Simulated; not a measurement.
`CC[O][SbH][CH3]` + `[OH][Al]([F])[F]` → `[CH3][SbH][OH]` + `CC[O][Al]([F])[F]`  (redistribution)

Computed with an electronic-structure code on PBE0-D4/def2-TZVP structures; ΔE is electronic, products minus reactants. CCSD(T)/CBS is the MP2 limit (def2-TZVPP, def2-QZVPP) plus CCSD(T) − MP2 in def2-TZVPP, frozen cores. DFT in def2-TZVPP. B3LYP here is the variant with VWN-RPA as its local correlation; programs differ in this. def2 core potentials past Kr. For Sb outer-core shells are correlated without core-valence functions, which leaves a few kJ/mol of doubt a bond. Each species was taken in one conformer, which may not be the lowest.

```
             level  ΔE (kcal/mol)  difference from CCSD(T)/CBS
            PBE-D4            1.4                         -0.7
         r2SCAN-D4            1.0                         -1.1
           PBE0-D4            1.2                         -0.9
          B3LYP-D4            1.3                         -0.8
           ωB97X-V            1.3                         -0.8
           ωB97M-V            1.5                         -0.6
            B2PLYP            1.0                         -1.1
               PBE            0.5                         -1.6
            r2SCAN            0.7                         -1.4
              PBE0            0.4                         -1.7
             B3LYP            0.0                         -2.1
     HF/def2-TZVPP           -0.3                         -2.4
    MP2/def2-TZVPP            2.8                          0.7
SCS-MP2/def2-TZVPP            2.0                         -0.1
   CCSD/def2-TZVPP            1.7                         -0.4
CCSD(T)/def2-TZVPP            2.2                          0.1
     HF/def2-QZVPP           -0.5                         -2.6
    MP2/def2-QZVPP            2.6                          0.5
SCS-MP2/def2-QZVPP            1.9                         -0.2
      HF/CBS(def2)           -0.5                         -2.6
     MP2/CBS(def2)            2.6                          0.5
    CCSD/CBS(def2)            1.6                         -0.5
       CCSD(T)/CBS            2.1                            0
```

Largest T1 diagnostic among the species: 0.013.

In def2-TZVPP, CCSD(T) changes the Hartree–Fock value by +2.5 kcal/mol (the triples alone add +0.5 kcal/mol) and MP2 changes it by +3.1 kcal/mol. The D4 term adds +1.3 kcal/mol with B3LYP and +0.8 kcal/mol with PBE0; it sums over pairs of atoms, weighted by their polarisabilities, and B3LYP, whose exchange is more repulsive, gets the larger term.

CCSD(T)/CBS has its own doubt, a few kJ/mol and more with outer-core shells, so smaller differences from it don't rank the levels.

Wall-clock times of runs on species here (5 to 14 atoms): PBE-D4/def2-TZVPP single point (4 runs), 1.2 to 6 s each on 2 to 4 threads, plus one NVIDIA H100 GPU for one of the runs; B3LYP-D4/def2-TZVPP single point (4 runs), 1.5 to 5 s each on 2 to 4 threads, plus one NVIDIA H100 GPU for one of the runs; wB97X-V/def2-TZVPP single point (4 runs), 3.5 to 7.5 s each on 2 to 4 threads, plus one NVIDIA H100 GPU for one of the runs; B97M-V/def2-TZVPP single point (3 runs), 2.8 to 9 s each on 2 to 4 threads; PBE0-D4/def2-TZVP relaxation (4 runs), 12 to 42 s each on 2 to 4 threads, plus one NVIDIA H100 GPU for one of the runs; PBE0-D4/def2-TZVP vibrational analysis (3 runs), 28 s to 2.4 min each on 2 to 4 threads. They ran on AMD EPYC 7R13 or Arm Neoverse V2. The hosts and some GPUs were shared with other jobs. The program was a development build.
